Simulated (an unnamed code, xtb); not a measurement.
Isomers of C3H6F2Ge in order of energy

9 gas-phase structures of C3H6F2Ge, from a drawn sample of its isomers (lower ones may exist). Each was relaxed with GFN2-xTB; where two conformers were screened, the lower at r2SCAN-D4/def2-SVP is listed:

A. `F[C@@H]1C[CH2][Ge@@H]1[F]`, a singlet
B. `C=[C]([GeH3])C(F)F`, a singlet
C. `FC1(F)[CH2][GeH2][CH2]1`, a singlet
D. `C=[C](CF)[GeH2][F]`, a singlet
E. `FC(F)=C[CH2][GeH3]`, a singlet
F. `F[C@@H]1C[C@H](F)[GeH2]1`, a singlet
G. `[CH3][GeH2][CH]=C(F)F`, a singlet
H. `C[C]([GeH3])=C(F)F`, a singlet
I. `F[C@@H]1[CH2][GeH2][C@H]1F`, a singlet

Task: Estimate their order in r2SCAN-D4/def2-SVP energy at these geometries, lowest first.

Result: Calculated order at r2SCAN-D4/def2-SVP: A (0.0), D (0.9), C (8.3), G (12.2), H (18.8), E (20.8), B (21.1), I (27.4), F (31.5) kcal/mol. Less than 1 kcal/mol parts A and D; E and B, so the order within those pairs means little.

Energies above the lowest of each column, in kcal/mol; the last columns are at B3LYP/def2-SVP geometries and were run for some of them only (a dash: not run or not comparable):

```
structure  GFN2-xTB  HF/STO-3G  r2SCAN-D4/def2-SVP  B3LYP/def2-SVP  CCSD(T)/def2-SVP + ΔMP2/def2-TZVPP
        A       0.0       14.4                 0.0             0.6                                 0.3
        D       1.7       33.7                 0.9             0.0                                 0.0
        C      19.4        0.0                 8.3            12.0                                13.8
        G      27.8       12.1                12.2            13.5                                   –
        H      23.6       18.6                18.8            18.6                                   –
        E      27.3       23.7                20.8               –                                   –
        B      29.1       32.0                21.1               –                                   –
        I      27.3       15.3                27.4               –                                   –
        F      29.5       17.7                31.5               –                                   –
```

CCSD(T)/def2-SVP + ΔMP2/def2-TZVPP puts D lowest of those it was run on, with A within 1 kcal/mol; HF/STO-3G picks C. CCSD(T)/def2-SVP + ΔMP2/def2-TZVPP orders those it was run on as D (0.0), A (0.3), C (13.8) kcal/mol. Less than 1 kcal/mol parts D and A, so the order within that pair means little. Flexible structures stand in one conformer each, not always the lowest. Frequencies (GFN2-xTB) were run for A, C, D alone. The ΔMP2 step shifts differences by up to 3.0 kcal/mol, which makes them less sure. ΔMP2 is the change of the MP2 energy from the smaller to the larger basis.

Over these structures GFN2-xTB departs from r2SCAN-D4/def2-SVP by 4.7 kcal/mol on average once a common shift is removed. The r2SCAN-D4/def2-SVP energy: about 1.7 s on a shared host (unnamed code).

Hardware used for the timed runs behind this: 4 threads of Arm Neoverse V1. The machines were shared, and the unnamed code was a development build.
